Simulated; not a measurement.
Reactions of C$_{2}$H$_{4}$AlClSi, SMILES `C#C[SiH2][AlH][Cl]`.

Computed with an electronic-structure code on PBE0-D4/def2-TZVP structures; ΔE is electronic, products minus reactants. CBS: MP2 limit from def2 TZ/QZ plus the TZ coupled-cluster correction, frozen cores. This one scheme is used for every species. DFT in def2-TZVPP. Elements past krypton have def2 core potentials. For Te outer-core shells are correlated without core-valence functions, which leaves a few kJ/mol of doubt a bond. Each species was taken in one conformer, which may not be the lowest.

```
                                                            reaction  HF/CBS(def2) (kJ/mol)  PBE-D4 (kJ/mol)  ωB97M-V (kJ/mol)  CCSD(T)/CBS(def2) (kJ/mol)
         `C#C[SiH2][AlH][Cl]` + `CCO` → `C#COCC` + `[SiH3][AlH][Cl]`                    109               97               107                         118
        `C#C[SiH2][AlH][Cl]` + CH₃NH₂ → `C#C[SiH2]CN` + `[AlH2][Cl]`                     12               26                 6                          14
        `C#C[SiH2][AlH][Cl]` + CH₃OH → `C[O][AlH][Cl]` + `C#C[SiH3]`                   -154             -116              -142                        -136
`C#C[SiH2][AlH][Cl]` + `CC(C)N` → `CC(C)[NH][AlH][Cl]` + `C#C[SiH3]`                   -101              -77               -98                         -94
        `C#C[SiH2][AlH][Cl]` + H₂Te → `C#C[TeH]` + `[SiH3][AlH][Cl]`                     66               58                62                          58
```

Largest T1 diagnostic: 0.013, for `C#C[SiH3]`.

Wall-clock times of runs on species here (3 to 15 atoms): PBE0-D4/def2-TZVPP single point (14 runs), 0.25 to 6.5 s each on 2 to 4 threads, plus one NVIDIA H100 GPU for one of the runs; PBE0-D4/def2-TZVP vibrational analysis (11 runs), 1.5 s to 1.9 min each on 2 to 4 threads. They ran on various AMD EPYC, Arm Neoverse and Intel Xeon processors (where recorded). Some hosts and some GPUs were shared with other jobs. The program was a development build.
